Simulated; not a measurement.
`[BH2][Zn][SiH3]` + CH₃NH₂ → `N[CH2][Zn][SiH3]` + BH₃  (formal exchange of groups at a Zn–B bond)

Isolated molecules relaxed with PBE0-D4/def2-TZVP; ΔE leaves out vibrations. CBS: MP2 limit from def2 TZ/QZ plus the TZ coupled-cluster correction, frozen cores. This one scheme is used for every species. DFT in def2-TZVPP. Scalar relativity is left out up to krypton. One conformer a species, not always the lowest.

```
             level  ΔE (kJ/mol)
            PBE-D4         18.4
      CAM-B3LYP-D4         20.6
         CAM-B3LYP         22.4
CCSD(T)/def2-TZVPP         20.5
```

(1) What does CCSD(T)/CBS give? (Best estimate.)

Largest T1 diagnostic among the species: 0.014.

Results:

(1) The program gave: +20.5 kJ/mol. The listed levels differ from it by -2.1, 0.1, 1.9, 0.0 kJ/mol.

In def2-TZVPP, CCSD(T) changes the Hartree–Fock value by −11.3 kJ/mol (the triples alone add −2.9 kJ/mol) and MP2 by −18.5 kJ/mol. From BLYP to BHLYP (50 % exact exchange), in def2-TZVPP and without D4, ΔE moves by +8.8 kJ/mol. At CCSD(T), def2-SVP lies +8.8 kJ/mol from the extrapolated value and def2-TZVPP −0.0 kJ/mol.

Wall times of runs on species here (4 to 11 atoms): CCSD(T)/def2-SVP single point (2 runs), 0.3 to 0.6 s each on 2 threads; PBE0-D4/def2-TZVP vibrational analysis (4 runs), 3.5 s to 1.9 min each on 2 to 4 threads. The processor was Arm Neoverse V1 (where recorded). Some hosts were shared, and the program was a development build.
